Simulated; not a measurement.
Species: At II. Configuration: [Xe] 4f14 5d9 6s2 6p5 (not the ground configuration).

All-electron calculation, Dirac Kohn-Sham, PBE, spin-unpolarised, spherical densities, point nucleus; open shells fill j = l - 1/2 first. Program: a radial shooting solver on a logarithmic mesh with Libxc functionals.

Energy parts (hartree):
part                       energy
total                 -22926.0496
kinetic                27081.0075
electron-nucleus      -58305.4398
Hartree                 8713.4583
exchange-correlation    -415.0756

Orbitals (lengths in bohr, moments of r in powers of bohr):
orbital  occ.  eigenvalue (hartree)      <r^2>   <1/r>       <r^4>
1s1/2       2             -3519.620  0.0003248   107.4   2.949e-07
2s1/2       2             -637.9118   0.004850   26.72  0.00004160
2p1/2       2             -613.3463   0.003395   26.64  0.00002434
2p3/2       4             -517.7709   0.004571   20.80  0.00004102
3s1/2       2             -156.0427    0.03139   9.780    0.001493
3p1/2       2             -144.9474    0.02843   9.682    0.001286
3p3/2       4             -123.3999    0.03470   8.149    0.001886
3d3/2       4             -105.3989    0.02633   8.051    0.001222
3d5/2       6             -100.8696    0.02801   7.719    0.001368
4s1/2       2             -37.17719     0.1489   4.167     0.03191
4p1/2       2             -32.31353     0.1503   4.055     0.03330
4p3/2       4             -26.93186     0.1802   3.526     0.04772
4d3/2       4             -19.06678     0.1846   3.335     0.05332
4d5/2       6             -18.06351     0.1947   3.218     0.05919
4f5/2       6              -7.81473     0.2041   2.907     0.07848
4f7/2       8              -7.57589     0.2098   2.862     0.08288
5s1/2       2              -7.36885     0.6935   1.775      0.6832
5p1/2       2              -5.62722     0.7778   1.658      0.8792
5p3/2       4              -4.51957     0.9422   1.467       1.295
5d3/2       4              -2.03042      1.347   1.215       2.882
5d5/2       5              -1.88110      1.435   1.173       3.284
6s1/2       2              -1.09074      3.961  0.6940       23.16
6p1/2       2              -0.67350      5.453  0.5875       45.87
6p3/2       3              -0.53696      6.941  0.5137       74.79

The highest occupied level is 6p3/2 at -14.612 eV. Summed over all electrons, <r^2> = 65.62 bohr^2, which gives a Langevin (diamagnetic) susceptibility term of -52 x 10^-6 cm^3/mol. The density falls to 0.001 e/bohr^3 at r = 4.30 bohr.

The run behind this needed 0.17 s (wall time) on one thread (processor not recorded).
